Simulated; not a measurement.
Rf0.6+, 103.4 electrons, occupied as [Hg] 5f14 6p5.4 6d2 7s2 (fractional occupations, a model configuration). Method: Dirac Kohn-Sham, LDA (Slater exchange, Perdew-Wang correlation), spin-unpolarised, spherical densities, point nucleus; open shells are shared between the two j in proportion to 2j + 1; computed with a radial shooting solver on a logarithmic mesh with Libxc functionals.

Spin-orbit splittings of the eigenvalues, e(l+1/2) - e(l-1/2), with zeta = 2 splitting/(2l+1) and mean radii in bohr:

| shell | occ. | splitting (eV) | zeta (eV) | <r> j=l-1/2 | <r> j=l+1/2 |
|---|---|---|---|---|---|
| 2p | 6 | 7203 | 4802 | 0.03661 | 0.04864 |
| 3p | 6 | 1712 | 1142 | 0.1130 | 0.1345 |
| 3d | 10 | 317.3 | 126.9 | 0.1151 | 0.1211 |
| 4p | 6 | 473.2 | 315.5 | 0.2575 | 0.2980 |
| 4d | 10 | 81.61 | 32.64 | 0.2905 | 0.3018 |
| 4f | 14 | 23.20 | 6.627 | 0.2827 | 0.2880 |
| 5p | 6 | 127.6 | 85.08 | 0.5384 | 0.6223 |
| 5d | 10 | 18.56 | 7.424 | 0.6730 | 0.7008 |
| 5f | 14 | 3.010 | 0.8599 | 0.9251 | 0.9545 |
| 6p | 5.4 | 20.91 | 13.94 | 1.254 | 1.526 |
| 6d | 2 | 1.129 | 0.4517 | 2.357 | 2.548 |

Timing: the calculation behind this needed 0.33 s (wall time) on one thread (processor not recorded).
